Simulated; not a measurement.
Charge is removed step by step from the 3s down level of the americium ion Am2+, starting from [Ne] 3s(up 1, down 1) 3p6 3d10 4s2 4p6 4d10 4f14 5s2 5p6 5d10 5f7 6s2 6p6. All-electron calculation, non-relativistic Kohn-Sham, BLYP, spin-polarised, spherical densities, point nucleus; open shells are filled with parallel spins first (spin-orbit coupling, left out, can overturn this in heavy ions); relativity is left out, which matters for an element this heavy. Program: a radial shooting solver on a logarithmic mesh with Libxc functionals.

removed (e)  E - E(0) (eV)  eigenvalue (eV)  E minus straight line (eV)
0                    0.000          -4780.0                       0.000
0.25                1197.3          -4798.6                      -7.020
0.5                 2399.3          -4817.3                      -9.384
0.75                3606.0          -4836.1                      -7.054
1                   4817.4          -4855.1                       0.000

Removing the whole electron costs 4817.4 eV by Delta-SCF, against 4780.0 eV from minus the eigenvalue at the starting occupation. Slater's transition state (half an electron removed) gives 4817.3 eV. Integrating minus the eigenvalue over the occupation (Janak's theorem) gives 4817.4 eV. The mean slope of the eigenvalue, de/dn, is 75.1 eV per electron.

Run times: 5 timed runs behind this took 0.23 to 0.25 s of wall time each (median 0.24 s), on one thread (processor not recorded).
